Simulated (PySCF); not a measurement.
## What settings do to a single point of [TlBr2]+

The sound run of [TlBr2]+ (singlet) uses PySCF 2.14.0, RKS BP86, Tl def2-SVP with ECP60, Br def2-SVP; non-relativistic Hamiltonian with scalar-relativistic core potentials where named; density fitting; no spin-orbit coupling, grid (50, 194), threshold 1e-8 Eh and 55 cycles, at the relaxed geometry:

```xyz
3

Tl    0.0000    0.0000    0.2406
Br    2.4665    0.0000    0.2427
Br   -2.4665    0.0000    0.2427
```

There Tl1 has a Mulliken charge of 0.71 e and the dipole about the centre of mass is 0.00 D. Each run below changes one thing and starts from free metal ions and neutral atoms unless it says otherwise; with 55 cycles, smearing, a level shift and second-order steps follow where DIIS fails, and their cycles count. Energy shifts count from the sound run.

```csv
change,outcome,cycles,energy shift (eV),largest force component (eV/Å),charge on Tl1 (e),dipole about the centre of mass (D)
cycle limit 5,not converged,5,–,–,–,–
```

Q: One further run converged with energy shift (eV) 0.62, largest force component (eV/Å) 1.59, charge on Tl1 (e) 0.80, dipole about the centre of mass (D) 0.00. Which change was it?
A. all coordinates × 1.12
B. grid (30, 86)
C. start from the bare core Hamiltonian, limit 62 cycles

A: A.

Q: And the other changes listed?

A: 
```json
{"change": "grid (30, 86)", "outcome": "converged", "cycles": "8", "energy shift (eV)": "-0.60", "largest force component (eV/Å)": "0.24", "charge on Tl1 (e)": "0.71", "dipole about the centre of mass (D)": "0.00"}
{"change": "start from the bare core Hamiltonian, limit 62 cycles", "outcome": "converged", "cycles": "16", "energy shift (eV)": "0.0000", "largest force component (eV/Å)": "0.00", "charge on Tl1 (e)": "0.71", "dipole about the centre of mass (D)": "0.00"}
```

Forces carry noise of the integration grid, about 0.01 to 0.03 eV/Å.

Timing: 6 timed runs behind this (inputs of 3 atoms; 1 unconverged or failed) lasted 0.9 to 15 s of wall time each (median 2.9 s), on 2 threads of Arm Neoverse V2. The hosts were shared, so the times are rough.
